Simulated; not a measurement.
Es70+, configuration [Ar] 3d10 4s1 (the NIST ground configuration). Method: non-relativistic Kohn-Sham, LDA (Slater exchange, Perdew-Wang correlation), spin-unpolarised, spherical densities, point nucleus; relativity is left out, which matters for an element this heavy; computed with a radial shooting solver on a logarithmic mesh with Libxc functionals.

Normalised radial functions P(r) = r R(r), r in bohr:

r	4s
0.001663	0.2815
0.001875	0.3104
0.002114	0.3413
0.002384	0.3740
0.002688	0.4081
0.003006	0.4410
0.003389	0.4768
0.003821	0.5123
0.004309	0.5465
0.004858	0.5783
0.005477	0.6058
0.006127	0.6259
0.006908	0.6394
0.007788	0.6418
0.008781	0.6302
0.009901	0.6014
0.01107	0.5560
0.01249	0.4848
0.01408	0.3877
0.01587	0.2632
0.0179	0.1116
0.02018	-0.0645
0.02257	-0.2460
0.02545	-0.4500
0.02869	-0.6503
0.03235	-0.8290
0.03648	-0.9640
0.04113	-1.0313
0.046	-1.0125
0.05186	-0.8869
0.05848	-0.6437
0.06593	-0.2894
0.07434	0.1486
0.08315	0.5886
0.09375	1.0264
0.1057	1.3468
0.1192	1.4669
0.1344	1.3256
0.1515	0.9047
0.1695	0.2951
0.1911	-0.4945
0.2154	-1.2811
0.2429	-1.9061
0.2739	-2.2452
0.3088	-2.2497
0.3454	-1.9889
0.3894	-1.5332
0.4391	-1.0330
0.495	-0.6039
0.5582	-0.3030
0.6293	-0.1287
0.7039	-0.0490
0.7936	-0.0143
0.8948	-0.0033

4s: eigenvalue -4996.9 eV, 3 radial nodes at r = 0.0193, 0.0715, 0.177 bohr, <r> = 0.289 bohr, 90 % of the charge inside 0.406 bohr.

The run behind this took 0.06 s of wall time on one thread (processor not recorded).
